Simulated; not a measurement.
The numbers below are computed, except where a source is named.
Valence configurations of neutral roentgenium (all share [Rn]). Code: a radial shooting solver on a logarithmic mesh with Libxc functionals. Model: scalar-relativistic Kohn-Sham, r2SCAN, spin-unpolarised, spherical densities, finite nucleus; meta-GGA in the generalised Kohn-Sham scheme; Fermi nuclear charge, rms radius 6.05 fm (estimated from 0.836 A^(1/3) + 0.57 fm). Energies are relative to 5f14 6d10 7s1; eigenvalues in eV.

\begin{tabular}{lrrrrr}
valence & E (eV) & e(5f) & e(6d) & e(7p) & e(7s) \\ \hline
5f14 6d10 7s1 & 0.000 & -64.002 & -6.548 & - & -8.470 \\
5f14 6d9 7s1 7p1 & 7.158 & -68.518 & -10.100 & -1.897 & -11.075 \\
5f14 6d10 7p1 & 8.303 & -66.711 & -9.044 & -1.777 & - \\
5f14 6d8 7s1 7p2 & 16.356 & -72.707 & -13.175 & -3.010 & -13.202 \\
5f13.5 6d10 7s1.5 & 28.688 & -67.950 & -7.503 & - & -8.891 \\
5f13 6d10 7s2 & 59.159 & -72.002 & -8.526 & - & -9.335 \\
5f13 6d10 7s1 7p1 & 68.287 & -74.819 & -11.125 & -1.879 & -11.311 \\
5f13 6d9 7s1 7p2 & 78.593 & -79.146 & -14.348 & -3.013 & -13.515 \\
5f12 6d9 7s2 7p2 & 148.09 & -87.793 & -16.784 & -3.189 & -14.559 \\
5f11 6d10 7s2 7p2 & 221.84 & -94.357 & -17.998 & -3.194 & -14.836 \\
\end{tabular}

A standard periodic table (an extrapolation for this element) lists [Rn] 5f14 6d10 7s1 as the ground configuration; this level of theory agrees among the configurations tried. The energies are those of spherical spin-averaged densities, not of single terms.

Cost: 10 timed runs behind this took 0.15 to 0.16 s of wall time each (median 0.16 s), on one thread (processor not recorded).
